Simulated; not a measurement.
Input:

Input:
```yaml
crystal:
  periodic: [false, false, false]
  atoms:
    - {symbol: Be, position_ang: [-0.01924945, -0.00959338, -1.43692385]}
    - {symbol: O, position_ang: [-0.01747140, 0.00696224, -0.01170030]}
    - {symbol: Be, position_ang: [-0.01587419, 0.02360819, 1.41350936]}
basis:
  gaussian:
    orbitals: def2-TZVP
hamiltonian:
  xc: b3lyp
  dispersion: d3bj
magnetization: {spin_polarized: true, initial_magnetization: 2}
relax: {f_tol: 0.002, max_steps: 150}
```

**Question.** Which total energy does the run end on?

**Answer.** -104.78233 Eh (B3LYP-D3(BJ)/def2-TZVP). The basis has 69 functions.

This is an excited triplet: at this geometry the singlet lies 0.19 eV lower at CCSD(T)/CBS(def2-TZVPPD,def2-QZVPPD).
